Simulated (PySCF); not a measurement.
Point groups of optimised structures. Computed with PBE0/pcSseg-1 in PySCF (dipole) on a GFN2-xTB geometry, gas phase. The symmetry is that of the one conformer found, every atom within 0.08 Å of its image; none is proved a minimum here.

Q: What symmetry has `[CH3:1][C:2]1=[C:3]([CH3:4])[CH2:5][P:6]([CH3:7])(=[O:8])[CH2:9]1` with C2–C3–C5–P6 -19°, C3–C5–P6–C7 -82°, C5–P6–C9–C2 -25°, C1–C2–C9–P6 -162°, H–C1–C2–C3 5° (nearest H), H–C4–C3–C2 -5° (nearest H)?

A: Cs; asymmetric top; symmetry number 1; 2 operations, which sort the 22 atoms into 13 sets; dipole 4.52 D, in the ac plane, which is the mirror.

Q: `[CH2:1]=[CH:2][O:3][Si@@H:4]([CH3:5])[S:6][CH:7]=[CH2:8]` with C1–C2–O3–Si4 -3°, C2–O3–Si4–C5 -172°, O3–Si4–S6–C7 -172°, Si4–S6–C7–C8 -171°: symmetry, top, dipole?

A: C1; asymmetric top; symmetry number 1; this conformer is chiral (no improper operation); dipole 1.41 D; A, B, C = 2258, 893.3, 674.1 MHz.

Q: What symmetry has `[CH3:1][C@@H:2]([NH:3][SiH3:4])[CH:5]1[C@H:6]([F:7])[C@H:8]1[F:9]` with C1–C2–N3–Si4 44°, C1–C2–C5–C6 88°?

A: C1; asymmetric top; symmetry number 1; this conformer is chiral (no improper operation); dipole 0.46 D; A, B, C = 2101, 748.9, 654.7 MHz.

Q: `[CH2:1]=[C:2]1[C@@H:3]([O:4][CH3:5])[Si@H:6]1[S:7][CH3:8]` with C2–C3–O4–C5 -68°, C3–Si6–S7–C8 -44°: symmetry, top, dipole?

A: C1; asymmetric top; symmetry number 1; this conformer is chiral (no improper operation); dipole 1.93 D.

Q: Point group, rotor type and polarity of `[CH2:1]=[CH:2][SiH2:3][C@@:4]([CH3:5])([Cl:6])[CH2:7][F:8]` with C1–C2–Si3–C4 117°, C2–Si3–C4–C5 -58°, Si3–C4–C7–F8 56°?

A: C1; asymmetric top; symmetry number 1; this conformer is chiral (no improper operation); dipole 1.09 D; A, B, C = 1749, 1009, 799.5 MHz.

Time and hardware: 5 timed runs behind this (PBE0/pcSseg-1 NMR shielding; inputs of 18 to 22 atoms) took 17 to 47 s of wall time each (median 33 s), on one thread of various AMD EPYC, Arm Neoverse and Intel Xeon processors (where recorded). Some hosts were shared with other jobs, which can slow a run.
